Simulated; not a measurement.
## Redistribution: C2H3F2I + CHBr2I → C2H3FI2 + CHBr2F

Species: C2H3F2I `FCC(F)I`, singlet; CHBr2I (dibromoiodomethane) `BrC(Br)I`, singlet; C2H3FI2 `FC(I)CI`, singlet; CHBr2F (dibromofluoromethane) `FC(Br)Br`, singlet. The partners trade F for I; both sit on C, so the bond types are kept.

Shapes, held fixed at every level: PBE0-D4/def2-TZVP. Flexible molecules stand in one conformer, not always the lowest. Programs: an electronic-structure code. The zero-point and thermal change to 298 K, harmonic and unscaled (PBE0-D4/def2-TZVP), is -0.4 kJ/mol.

```json
{"level": "HF/def2-SVP", "kind": "Hartree–Fock", "ΔH(298 K) (kJ/mol)": "-29.5", "less CCSD(T)/def2-TZVPP": "-3.2", "core time (sum over the molecules)": "–"}
{"level": "PBE-D4/def2-TZVPP", "kind": "GGA", "ΔH(298 K) (kJ/mol)": "-32.4", "less CCSD(T)/def2-TZVPP": "-6.1", "core time (sum over the molecules)": "32 s"}
{"level": "r2SCAN-D4/def2-TZVPP", "kind": "meta-GGA", "ΔH(298 K) (kJ/mol)": "-35.8", "less CCSD(T)/def2-TZVPP": "-9.5", "core time (sum over the molecules)": "63 s"}
{"level": "B3LYP-D4/def2-TZVPP", "kind": "global hybrid", "ΔH(298 K) (kJ/mol)": "-29.5", "less CCSD(T)/def2-TZVPP": "-3.2", "core time (sum over the molecules)": "60 s"}
{"level": "BHLYP-D4/def2-TZVPP", "kind": "global hybrid", "ΔH(298 K) (kJ/mol)": "-25.9", "less CCSD(T)/def2-TZVPP": "+0.4", "core time (sum over the molecules)": "49 s"}
{"level": "wB97M-V/def2-TZVPP", "kind": "range-separated hybrid", "ΔH(298 K) (kJ/mol)": "-28.4", "less CCSD(T)/def2-TZVPP": "-2.1", "core time (sum over the molecules)": "2.6 min"}
{"level": "CCSD/def2-TZVPP", "kind": "coupled cluster or CI", "ΔH(298 K) (kJ/mol)": "-25.6", "less CCSD(T)/def2-TZVPP": "+0.7", "core time (sum over the molecules)": "–"}
{"level": "CCSD(T)/def2-TZVPP", "kind": "coupled cluster or CI", "ΔH(298 K) (kJ/mol)": "-26.3", "less CCSD(T)/def2-TZVPP": "0.0", "core time (sum over the molecules)": "40 min"}
```

The highest level, CCSD(T)/def2-TZVPP, gives ΔH(298 K) = -26.3 kJ/mol; the levels span -35.8 to -25.6. The column of differences is taken from that level and isn't an error. No measured value is set beside it here. For atoms past krypton def2 sets carry core potentials with scalar relativity. Relativity is left out for Br. Outer-core shells of Br, I are correlated, in sets that cover them unevenly. Core time is wall time times threads, on shared x86 and Arm servers, and rough.

Run times: 32 timed runs behind this (inputs of 5 to 8 atoms) took 1.5 s to 6.3 min of wall time each (median 5.2 s), on 4 threads of various AMD EPYC and Arm Neoverse processors (where recorded). For example: PBE-D4/def2-TZVPP single point (4 runs), 1.5 to 2.9 s each; BHLYP-D4/def2-TZVPP single point (4 runs), 2.1 to 4.9 s each; r2SCAN-D4/def2-TZVPP single point (4 runs), 3.1 to 5.5 s each; CCSD(T)/def2-SVP single point (4 runs), 3.6 to 14 s each; PBE0-D4/def2-TZVP vibrational analysis (4 runs), 51 s to 2.6 min each; CCSD(T)/def2-TZVPP single point (4 runs), 37 s to 6.3 min each. The times give a sense of scale, and aren't a controlled comparison. Some hosts were shared with other jobs. The program was a development build.
